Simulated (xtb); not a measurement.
Intended: C₆H₁₇OSi₂ (SMILES [CH2][Si](C)(C)O[Si](C)(C)C), doublet, at a GFN2-xTB geometry, xtb 6.7.1 with GFN2-xTB.

xtb was given this input:
```
$ xtb mol.xyz --gfn 2 --chrg 0 --uhf 1 --iterations 3 --json

# file mol.xyz
26

C     -2.11458283    -1.65463964    -1.31317324
Si    -1.58454491    -0.41557434    -0.05035988
C     -2.35044624     1.30782010    -0.36672228
C     -2.02640392    -0.95730004     1.72928231
O      0.04057231    -0.30171965    -0.15481260
Si     1.54819020     0.30189971    -0.02750395
C      1.68759632     1.83698840    -1.14719972
C      2.72536134    -1.07916526    -0.60089357
C      1.87142979     0.77151803     1.79093183
H     -1.41815710    -2.15387394    -1.96249618
H     -3.14318393    -1.93703912    -1.44896848
H     -3.43440078     1.26210299    -0.37034280
H     -2.04974238     2.01530279     0.40040904
H     -2.03119751     1.70372096    -1.32550065
H     -3.09640743    -1.09772684     1.84104873
H     -1.53978249    -1.89365799     1.98264387
H     -1.70959500    -0.21302709     2.45371451
H      1.44998486     1.59100926    -2.17782639
H      2.68903188     2.25522623    -1.13136209
H      1.00058860     2.61687079    -0.83246316
H      2.61453092    -1.96925377     0.01059600
H      3.76234982    -0.76454698    -0.54089029
H      2.52620168    -1.36347700    -1.62945489
H      1.19925638     1.55874901     2.11977506
H      2.88700470     1.12441626     1.93985390
H      1.72017869    -0.08092298     2.44650637
```

Output, abridged:

```
          :  Broyden damping             0.4000000          :
          :  net charge                          0          :
          :  unpaired electrons                  1          :
          ...................................................

 iter      E             dE          RMSdq      gap      omega  full diag
   1    -29.2851733 -0.292852E+02  0.405E+00    5.51       0.0  T
   2    -29.4054045 -0.120231E+00  0.265E+00    4.51       1.0  T
   3    -29.4156172 -0.102127E-01  0.125E+00    5.33       1.0  T

   *** convergence criteria cannot be satisfied within 3 iterations ***

         #    Occupation            Energy/Eh            Energy/eV
      -------------------------------------------------------------
         1        2.0000           -0.7626384             -20.7524
       ...           ...                  ...                  ...
        22        2.0000           -0.4538037             -12.3486
        23        2.0000           -0.4464174             -12.1476
        24        2.0000           -0.3971563             -10.8072
        25        2.0000           -0.3906593             -10.6304
        26        2.0000           -0.3818429             -10.3905
ERROR STOP

Error termination. Backtrace:
        27        2.0000           -0.3799451             -10.3388
        28        1.0000           -0.3342472              -9.0953 (HOMO)
        29                         -0.1385090              -3.7690 (LUMO)
        30                         -0.1110868              -3.0228
        31                         -0.1096429              -2.9835
        32                         -0.0858307              -2.3356
        33                         -0.0757631              -2.0616
       ...                                ...                  ...
        63                          0.9300526              25.3080
      -------------------------------------------------------------
                  HL-Gap            0.1957382 Eh            5.3263 eV
             Fermi-level           -0.2967069 Eh           -8.0738 eV

########################################################################
[ERROR] Program stopped due to fatal error
-3- Single point calculation terminated
-2- xtb_calculator_singlepoint: Electronic structure method terminated
-1- scf: Self consistent charge iterator did not converge
########################################################################

abnormal termination of xtb
```

### Question
Find the mistake and give the fix.

### Answer
--iterations 3 is too few SCF cycles. The run doesn't converge: `-1- scf: Self consistent charge iterator did not converge`. Mend: leave the default.
```diff
-$ xtb mol.xyz --gfn 2 --chrg 0 --uhf 1 --iterations 3 --json
+$ xtb mol.xyz --gfn 2 --chrg 0 --uhf 1 --json
```
The mended run converges to -29.02572 Eh.
